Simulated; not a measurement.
A CCSD(T) single point on CH2ClGaS.

```yaml
crystal:
  periodic: [false, false, false]
  atoms:
    - {symbol: Cl, position_ang: [0.931953, -2.081609, 0.669925]}
    - {symbol: Ga, position_ang: [-0.081321, -2.229107, -1.357257]}
    - {symbol: C, position_ang: [-0.154585, 1.092657, 0.265112]}
    - {symbol: S, position_ang: [-0.796201, 0.684675, -1.144710]}
    - {symbol: H, position_ang: [-0.231254, 2.110768, 0.643800]}
    - {symbol: H, position_ang: [0.373509, 0.358716, 0.877030]}
basis:
  gaussian: {orbitals: def2-SVP}
correlation: {method: ccsd_t}
```

```sh
$ dft run in.yaml --threads 2 --pin off --events-out ev --progress --plain --max-ram 4352MiB
```

The program prints (abridged):

```
Functional definition: HF
887 factors; integrals over basis functions are off by at most 1.0e-3 eV
mean field evaluation 1: about -76702.2448 eV, gradient 1.7e1 eV
mean field evaluation 2: about -76702.2886 eV, gradient 1.7e1 eV
mean field evaluation 4: about -76703.4536 eV, gradient 1.8e0 eV
mean field evaluation 8: about -76703.4702 eV, gradient 3.1e-4 eV
mean field -76703.47019264 eV, -2818.8005381002 hartree, gradient 4.1e-6 eV, S^2 0.000000; 1 other end points of the search recorded, 0 dependent functions left out; unrestricted orbitals would lower it
20 core orbitals not correlated: weight in the atoms' cores, before any rotation towards them, 1.000 or more for the frozen orbitals, at most 0.000 for the correlated occupied ones
reference -76703.47019264 eV, -2818.8005381002 hartree; 16, 16 occupied and 56, 56 virtual orbitals, 887 factors
second order -16.01317600 eV of doubles, -0.00000000 eV of singles
cycle   1  -16.23933630 eV  change   -2.3e-1 eV  update   1.2e-1
cycle   2  -16.82113587 eV  change   -5.8e-1 eV  update   4.0e-2
cycle   3  -16.93254439 eV  change   -1.1e-1 eV  update   2.2e-2
cycle   4  -16.92226412 eV  change    1.0e-2 eV  update   6.2e-3
cycle   5  -16.92409811 eV  change   -1.8e-3 eV  update   2.3e-3
cycle   6  -16.92391137 eV  change    1.9e-4 eV  update   6.8e-4
cycle   7  -16.92388729 eV  change    2.4e-5 eV  update   2.3e-4
cycle   8  -16.92396474 eV  change   -7.7e-5 eV  update   8.3e-5
cycle   9  -16.92397076 eV  change   -6.0e-6 eV  update   3.2e-5
perturbative correction -0.60039991 eV, -0.0220642898 hartree
Total energy: -76720.99456332 eV, -2819.4445468440 hartree
```

Run time 4.3 s (2 threads of an Intel Xeon Platinum 8223CL on a shared host); peak host memory 0.38 GiB.

Correlation energy per correlated electron: -0.548 eV. T1 diagnostic: 0.0158.
